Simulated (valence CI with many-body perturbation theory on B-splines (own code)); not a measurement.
E1 line list for Cn30+

Method: relativistic CI+MBPT: four valence electrons over a frozen Dirac-Fock core [Xe] 4f14 5d10, a basis of 7 s, 7 p, 7 d, 7 f, 4 g, 2 h functions for each j, with the one-electron correlation potential Σ1 (screened to all orders), the two-electron term Σ2, the three-electron term Σ3, Breit, model QED; selected single and double excitations, second order for the rest, scaled by the run's own slope (own B-spline code, finite nucleus).

No measured spectrum was set against this ion. As an estimate, large intervals hold to a few tenths of a per cent, small ones and those within an open d or f shell to about a per cent. The start configuration was taken from a lighter ion of the sequence.

Lines 201 to 250 of 547 in falling wavelength, among levels below 42.384 eV, chosen from the strongest by gf and those to the six lowest levels. Wavelengths and rates use the calculated energies. Electric multipoles are in the length gauge, E1 and E2 with the static RPA response of the core. Weak lines are less certain than strong ones. Lines between different terms over intervals too small for the method are left out, as are lines whose strength nearly cancels. Where a level lies close to another of its J and parity, the split of strength between their lines is uncertain. The highest levels of a list are the least certain.

Levels are named by their leading jj configuration (3d3/2^4 stands for four electrons in 3d with j = 3/2), which in mixed levels can hold well under half, so a name can repeat and another be missing. Letters in brackets count levels of one name in rising energy.

| λ vac (nm) | Upper | Lower | A (s⁻¹) | S (a.u.) |
| --- | --- | --- | --- | --- |
| 111.5 | (5f7/2^3 6s) J=2 | (5f5/2 5f7/2^3) J=1 [a] | 2.84e+04 | 9.72e-05 |
| 111.2 | (5f5/2 5f7/2^2 6s) J=6 [d] | (5f5/2^2 5f7/2^2) J=7 [b] | 2.73e+04 | 2.41e-04 |
| 110.7 | (5f5/2^2 5f7/2^2) J=2 [e] | (5f5/2^3 6s) J=3 | 3.06e+04 | 1.02e-04 |
| 110.5 | (5f5/2 5f7/2^2 6s) J=4 [c] | (5f5/2^2 5f7/2^2) J=4 [a] | 2.99e+04 | 1.79e-04 |
| 110.4 | (5f5/2^2 5f7/2 6s) J=3 [e] | (5f5/2^2 5f7/2^2) J=3 [a] | 1.84e+04 | 8.54e-05 |
| 110.4 | (5f5/2 5f7/2^2 6s) J=4 [d] | (5f5/2^2 5f7/2^2) J=4 [b] | 2.99e+04 | 1.78e-04 |
| 109.3 | (5f5/2^2 5f7/2^2) J=4 [b] | (5f5/2^3 6s) J=4 | 2.49e+03 | 1.45e-05 |
| 109.2 | (5f5/2^2 6s^2) J=2 | (5f5/2^3 6s) J=2 [a] | 9.50e+04 | 3.05e-04 |
| 108.8 | (5f5/2 5f7/2^2 6s) J=3 [d] | (5f5/2^2 5f7/2^2) J=2 [d] | 2.98e+04 | 1.33e-04 |
| 108.7 | (5f5/2 5f7/2 6s^2) J=6 | (5f5/2^2 5f7/2 6s) J=5 [c] | 2.61e+04 | 2.15e-04 |
| 108.5 | (5f5/2 5f7/2^3) J=7 [c] | (5f5/2^2 5f7/2 6s) J=8 | 7.11e+04 | 6.72e-04 |
| 108.5 | (5f5/2 5f7/2 6s^2) J=3 | (5f5/2^2 5f7/2 6s) J=3 [b] | 2.79e+04 | 1.23e-04 |
| 108.4 | (5f5/2^2 5f7/2 6s) J=3 [c] | (5f5/2^3 5f7/2) J=3 [a] | 2.09e+04 | 9.22e-05 |
| 108.4 | (5f7/2^3 6s) J=8 | (5f5/2^2 5f7/2^2) J=7 [c] | 2.29e+04 | 2.45e-04 |
| 108.3 | (5f5/2^2 5f7/2 6s) J=7 [b] | (5f5/2^3 5f7/2) J=8 | 5.21e+04 | 4.90e-04 |
| 108.0 | (5f5/2 5f7/2 6s^2) J=6 | (5f5/2^2 5f7/2 6s) J=6 [c] | 6.45e+04 | 5.22e-04 |
| 107.9 | (5f5/2^2 5f7/2 6s) J=2 [c] | (5f5/2^3 5f7/2) J=3 [b] | 1.16e+05 | 3.58e-04 |
| 107.5 | (5f5/2^2 5f7/2 6s) J=4 [b] | (5f5/2^3 5f7/2) J=4 [a] | 5.57e+04 | 3.07e-04 |
| 107.1 | (5f5/2^2 5f7/2 6s) J=5 [d] | (5f5/2^3 5f7/2) J=5 [b] | 3.81e+04 | 2.54e-04 |
| 106.7 | (5f5/2 5f7/2^2 6s) J=4 [f] | (5f5/2^2 5f7/2^2) J=3 [d] | 2.05e+04 | 1.10e-04 |
| 106.3 | (5f7/2^2 6s^2) J=6 | (5f5/2 5f7/2^2 6s) J=7 [c] | 1.77e+04 | 1.36e-04 |
| 106.3 | (5f5/2 5f7/2^2 6s) J=7 [b] | (5f5/2^2 5f7/2^2) J=8 [a] | 2.00e+04 | 1.78e-04 |
| 106.3 | (5f5/2 5f7/2^2 6s) J=9 | (5f5/2^2 5f7/2^2) J=8 [b] | 2.58e+04 | 2.90e-04 |
| 106.3 | (5f5/2^2 5f7/2 6s) J=1 [a] | (5f5/2^4) J=0 | 6.65e+03 | 1.18e-05 |
| 106.2 | (5f5/2 5f7/2^3) J=6 [c] | (5f5/2^2 5f7/2 6s) J=7 [a] | 1.91e+04 | 1.47e-04 |
| 106.1 | (5f7/2^3 6s) J=7 | (5f5/2 5f7/2^3) J=8 [a] | 2.07e+04 | 1.83e-04 |
| 106.0 | (5f5/2 5f7/2 6s^2) J=3 | (5f5/2^2 5f7/2 6s) J=4 [b] | 4.40e+04 | 1.81e-04 |
| 105.9 | (5f5/2 5f7/2^3) J=6 [e] | (5f5/2 5f7/2^2 6s) J=6 [b] | 2.97e+04 | 2.26e-04 |
| 105.7 | (5f5/2^3 6s) J=3 | (5f5/2^4) J=2 | 5.82e+04 | 2.37e-04 |
| 105.7 | (5f5/2^2 5f7/2 6s) J=5 [b] | (5f5/2^3 5f7/2) J=5 [a] | 5.71e+02 | 3.66e-06 |
| 105.4 | (5f7/2^3 6s) J=8 | (5f5/2^2 5f7/2^2) J=8 [c] | 1.88e+04 | 1.85e-04 |
| 105.4 | (5f5/2 5f7/2^3) J=2 [c] | (5f5/2^2 5f7/2 6s) J=3 [c] | 3.68e+04 | 1.06e-04 |
| 105.4 | (5f5/2^2 5f7/2 6s) J=2 [c] | (5f5/2^3 5f7/2) J=2 [a] | 3.05e+04 | 8.79e-05 |
| 105.1 | (5f5/2^2 5f7/2 6s) J=3 [b] | (5f5/2^3 5f7/2) J=4 [a] | 3.58e+04 | 1.44e-04 |
| 104.8 | (5f5/2^2 5f7/2 6s) J=7 [b] | (5f5/2^3 5f7/2) J=7 | 1.50e+04 | 1.27e-04 |
| 104.6 | (5f5/2 5f7/2^2 6s) J=9 | (5f5/2^2 5f7/2^2) J=9 | 4.55e+04 | 4.88e-04 |
| 103.6 | (5f5/2 5f7/2 6s^2) J=6 | (5f5/2^2 5f7/2 6s) J=7 [b] | 2.71e+04 | 1.93e-04 |
| 103.5 | (5f5/2 5f7/2^3) J=5 [e] | (5f5/2^2 5f7/2 6s) J=6 [c] | 5.44e+04 | 3.27e-04 |
| 103.2 | (5f5/2^2 6s^2) J=2 | (5f5/2^3 6s) J=1 | 6.74e+04 | 1.83e-04 |
| 103.0 | (5f5/2^2 5f7/2 6s) J=4 [c] | (5f5/2^3 5f7/2) J=4 [a] | 1.89e+04 | 9.18e-05 |
| 102.9 | (5f5/2 5f7/2^3) J=0 | (5f5/2^2 5f7/2 6s) J=1 [c] | 1.87e+05 | 1.00e-04 |
| 102.5 | (5f5/2 5f7/2^2 6s) J=5 [e] | (5f5/2^2 5f7/2^2) J=4 [e] | 1.08e+05 | 6.30e-04 |
| 102.2 | (5f5/2 5f7/2^3) J=4 [d] | (5f5/2^2 5f7/2 6s) J=5 [b] | 3.58e+04 | 1.70e-04 |
| 102.1 | (5f5/2^2 5f7/2 6s) J=0 | (5f5/2^3 5f7/2) J=1 [a] | 1.41e+05 | 7.43e-05 |
| 102.1 | (5f5/2 5f7/2^2 6s) J=2 [d] | (5f5/2^2 5f7/2^2) J=3 [b] | 2.83e+04 | 7.41e-05 |
| 102.0 | (5f5/2^2 5f7/2^2) J=2 [g] | (5f5/2^2 5f7/2 6s) J=3 [c] | 4.11e+04 | 1.08e-04 |
| 102.0 | (5f7/2^2 6s^2) J=4 | (5f5/2 5f7/2^2 6s) J=5 [a] | 5.41e+04 | 2.55e-04 |
| 101.8 | (5f7/2^3 6s) J=5 [b] | (5f5/2 5f7/2^3) J=6 [a] | 4.94e+04 | 2.83e-04 |
| 100.8 | (5f5/2^2 5f7/2^2) J=4 [e] | (5f5/2^3 6s) J=5 | 3.04e+04 | 1.38e-04 |
| 100.8 | (5f7/2^4) J=4 | (5f5/2 5f7/2^2 6s) J=5 [c] | 2.46e+04 | 1.12e-04 |

The calculation behind this took 4.1 min of wall time on one thread of Intel Xeon at 2.3 GHz. The host was shared, so the time is rough.
